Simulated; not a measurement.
Results at the PBE0-D4/def2-TZVP geometry: LUMO energy (B3LYP/def2-TZVPP) -2.75 eV; ideal-gas entropy at 298 K and 1 bar (rigid rotor, harmonic PBE0-D4/def2-TZVP) 319 J/(mol·K); LUMO energy (PBE0/def2-TZVPP) -2.51 eV.

**Question.** Which molecule gave them?
A. `[SiH3][O][GeH]`
B. `C[N](C)[Ge][F]`
C. `[CH3][Ge][O][SiH3]`
D. `[O]1[SiH2][GeH2]1`

**Answer.** A. The others give `[O]1[SiH2][GeH2]1`: -1.32, 295, -1.09; `C[N](C)[Ge][F]`: -1.66, 344, -1.44; `[CH3][Ge][O][SiH3]`: -2.38, 368, -2.13.

B3LYP here is the variant with VWN-RPA as its local correlation; programs differ in this.

Wall times of runs on species here: PBE0-D4/def2-TZVP vibrational analysis (4 runs), 70 s to 7.9 min each. They ran on 2 to 4 threads of Arm Neoverse V2 or Intel Xeon 6975P-C (where recorded). Some shared hosts; development build.
